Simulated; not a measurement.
A set of 12 reactions (hydrolysis), with CCSD(T)/CBS values in kJ/mol:

```tsv
reaction	ΔE
`COBC=O` + H₂O → `COBO` + `C=O`	-131.9
`C[Si@@H](O)O[Si@H](O)Cl` + H₂O → `O[SiH](O)O[SiH](O)Cl` + CH₄	-112.6
`O/C=[N]/[GaH2]` + H₂O → `[OH][GaH2]` + `N=CO`	-28.9
`F[CH]([AlH2])[SiH2][SiH3]` + H₂O → `OC(F)[SiH2][SiH3]` + `[AlH3]`	51.6
`C#[C][GeH]([NH2])[SH]` + H₂O → `[NH2][GeH]([OH])[SH]` + `C#C`	-18.1
`B[Si](F)(F)F` + H₂O → `B[Si](O)(F)F` + H–F	37.5
`F[SiH]1C[SiH2]O1` + H₂O → `O[SiH]1C[SiH2]O1` + H–F	41.8
`[F][GeH]1[O]C[S]1` + H₂O → `[OH][GeH]1[O]C[S]1` + H–F	19.0
`NBOCF` + H₂O → `OBOCF` + NH₃	-16.2
`S[SiH](Cl)CCl` + H₂O → `O[SiH](S)CCl` + HCl	0.9
`C=[CH][GeH2][SiH3]` + H₂O → `[OH][GeH2][SiH3]` + `C=C`	-22.1
`C[O][Mg][CH3]` + H₂O → `[CH3][Mg][OH]` + CH₃OH	2.0
```

Computed with an electronic-structure code on PBE0-D4/def2-TZVP structures; ΔE is electronic, products minus reactants. CBS: MP2 limit from def2 TZ/QZ plus the TZ coupled-cluster correction, frozen cores. This one scheme is used for every species. DFT in def2-TZVPP. B3LYP here is the variant with VWN-RPA as its local correlation; programs differ in this. For Ga, Ge, Mg outer-core shells are correlated without core-valence functions, which leaves a few kJ/mol of doubt a bond. Scalar relativity is left out up to krypton. Each species was taken in one conformer, which may not be the lowest.

Give the mean, mean absolute and largest difference (level minus CCSD(T)/CBS, kJ/mol) for: PBE-D4, r2SCAN-D4, PBE0-D4, B3LYP-D4, ωB97M-V, B2PLYP, PBE0, HF/def2-TZVPP, MP2/def2-TZVPP, SCS-MP2/def2-TZVPP, CCSD/def2-TZVPP, MP2/def2-QZVPP, HF/CBS(def2), MP2/CBS(def2). (Estimate.)

The calculation gave: 
```json
{"level": "PBE-D4", "mean": "-0.2", "mean absolute": "2.5", "largest": "7.5"}
{"level": "r2SCAN-D4", "mean": "-3.4", "mean absolute": "4.7", "largest": "-8.5"}
{"level": "PBE0-D4", "mean": "-0.7", "mean absolute": "2.2", "largest": "-5.3"}
{"level": "B3LYP-D4", "mean": "-3.4", "mean absolute": "4.2", "largest": "-9.5"}
{"level": "ωB97M-V", "mean": "-3.2", "mean absolute": "4.1", "largest": "-8.6"}
{"level": "B2PLYP", "mean": "-4.8", "mean absolute": "6.1", "largest": "-12.1"}
{"level": "PBE0", "mean": "-2.0", "mean absolute": "3.0", "largest": "-9.4"}
{"level": "HF/def2-TZVPP", "mean": "-10.2", "mean absolute": "13.6", "largest": "-31.6"}
{"level": "MP2/def2-TZVPP", "mean": "-1.6", "mean absolute": "2.4", "largest": "-6.8"}
{"level": "SCS-MP2/def2-TZVPP", "mean": "-3.6", "mean absolute": "3.8", "largest": "-9.6"}
{"level": "CCSD/def2-TZVPP", "mean": "-3.6", "mean absolute": "3.7", "largest": "-10.3"}
{"level": "MP2/def2-QZVPP", "mean": "0.1", "mean absolute": "2.1", "largest": "-4.1"}
{"level": "HF/CBS(def2)", "mean": "-9.8", "mean absolute": "14.2", "largest": "-30.2"}
{"level": "MP2/CBS(def2)", "mean": "1.1", "mean absolute": "2.7", "largest": "5.8"}
```

The largest T1 diagnostic in the set is 0.016, for `O/C=[N]/[GaH2]` (customary mark 0.02).

CCSD(T)/CBS is a level of theory with its own doubt, and the functionals carry their triple-zeta basis error, so these figures describe this set and don't rank the functionals.

Wall-clock times of runs on species here (2 to 14 atoms): PBE-D4/def2-TZVPP single point (35 runs), 0.2 to 12 s each on 2 to 4 threads, plus one NVIDIA H100 GPU for 2 of the runs; B3LYP-D4/def2-TZVPP single point (35 runs), 0.25 to 11 s each on 2 to 4 threads, plus one NVIDIA H100 GPU for 2 of the runs; B97M-V/def2-TZVPP single point (24 runs), 0.45 to 13 s each on 2 to 4 threads; wB97M-V/def2-TZVPP single point (35 runs), 0.55 to 15 s each on 2 to 4 threads, plus one NVIDIA H100 GPU for 2 of the runs; PBE0-D4/def2-TZVP relaxation (35 runs), 0.65 s to 2.8 min each on 2 to 4 threads, plus one NVIDIA H100 GPU for 2 of the runs; CCSD(T)/def2-TZVPP single point (35 runs), 0.25 s to 4.1 min each on 2 to 4 threads, plus one NVIDIA H100 GPU for 2 of the runs. They ran on various AMD EPYC, Arm Neoverse and Intel Xeon processors (where recorded). Some hosts and some GPUs were shared with other jobs. The program was a development build.
